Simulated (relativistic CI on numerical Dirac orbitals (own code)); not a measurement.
What each ingredient does to the levels of Bk L

Base calculation: Dirac-Coulomb-Breit CI, orbitals from a KLI potential per configuration, model QED (radiative potential, 1s self-energy scaled to tabulated hydrogen-like ionisation energies), unscaled Slater integrals.

Configuration list (outside the closed core [Ar] 3d10): 4s²4p⁶4d¹⁰4f², 4s²4p⁶4d⁹4f³, 4s²4p⁵4d¹⁰4f³, 4s²4p⁶4d¹⁰4f5s, 4s²4p⁶4d¹⁰4f5p, 4s4p⁶4d¹⁰4f³, 4s²4p⁶4d¹⁰5s², 4s²4p⁶4d⁹4f²5s, 4s²4p⁶4d¹⁰4f5d, 4s²4p⁶4d¹⁰5s5p, 4s²4p⁶4d¹⁰4f5f, 4s²4p⁶4d⁹4f²5p, 4s²4p⁶4d¹⁰5p5d, 4s²4p⁶4d¹⁰4f5g, 4s²4p⁶4d¹⁰4f6s, 4s²4p⁵4d¹⁰4f²5s, 4s²4p⁶4d¹⁰4f6p, 4s²4p⁶4d¹⁰4f6d, 4s²4p⁶4d¹⁰4f6f, 4s4p⁶4d¹⁰4f5s², 4s²4p⁶4d¹⁰4f7s, 4s4p⁶4d¹⁰4f²5s, 4s²4p⁶4d¹⁰4f7p, 4s4p⁶4d¹⁰4f5p², 4s²4p⁶4d¹⁰5p², 4s²4p⁶4d⁹5s5p², 4s²4p⁶4d¹⁰5s5d, 4s²4p⁶4d⁹5s²5d, 4p⁶4d¹⁰4f⁴, 4p⁶4d⁹4f⁵, 4p⁵4d¹⁰4f⁵, 4p⁶4d⁹4f⁴5s, 4s²4p⁶4d¹⁰5d², 4s²4p⁶4d⁹5s5d², 4p⁶4d¹⁰4f²5s², 4p⁶4d⁹4f³5s², 4p⁵4d¹⁰4f³5s², 4p⁶4d¹⁰4f5s²5p. Double excitations out of closed p, d and f shells are left out; levels of such configurations are missing from the list, as are those of other unlisted configurations, and high levels can miss mixing partners. These lack a partner that the ground configuration has and come out too high: 4s²4p⁶4d⁹4f²5p, 4s²4p⁵4d¹⁰4f²5s.

The lowest level and the first level of each name with at least 55 % of one term (blank where a level has no safe partner in the second run):

| Level | Base (cm⁻¹) | Shift (cm⁻¹) |
| --- | --- | --- |
| 4s²4p⁶4d¹⁰4f² ³H4 | 0 | 0 |
| 4s²4p⁶4d¹⁰4f² ³F2 | 40645 | +1 |
| 4s²4p⁶4d¹⁰4f² ³P0 | 149801 | +10 |
| 4s²4p⁶4d¹⁰4f² ³H5 | 158572 | +46 |
| 4s²4p⁶4d¹⁰4f² ³F3 | 182512 | +46 |
| 4s²4p⁶4d¹⁰4f² ¹I6 | 229644 | +54 |
| 4s²4p⁶4d¹⁰4f² ³P1 | 267255 | +48 |
| 4s²4p⁶4d¹⁰4f² ³H6 | 347906 | +91 |
| 4s²4p⁶4d¹⁰4f² ³F4 | 348512 | +93 |
| 4s²4p⁶4d¹⁰4f² ¹S0 | 527282 | +103 |
| 4s²4p⁶4d⁹4f³ ⁵G°2 | 2552124 | -1959 |
| 4s²4p⁶4d⁹4f³ ⁵D°0 | 2648787 | -1917 |

At this charge energies of transitions that change n are usually good to better than 1 %, and those within a shell (Δn = 0) to a few per cent.

Q: One thing was changed in a second run, which moved the levels as shown. Which?
A. QED terms removed
B. configuration mixing switched off
C. one mean potential for all configurations
D. valence Slater integrals scaled by 0.9
E. Breit term removed

A: C. One mean potential for all configurations. One potential for all configurations removes the relaxation of the orbitals, which moves whole configurations and changes the integrals a little.

LS names give the leading component of a level, which can be under half, so a name can repeat, a term be missing and a line seem to break the LS rules.

Of two timed runs behind this, the shorter needed 15 s of wall time and the longer 17 s, on one thread of Arm Neoverse N1. The hosts were shared with other jobs.
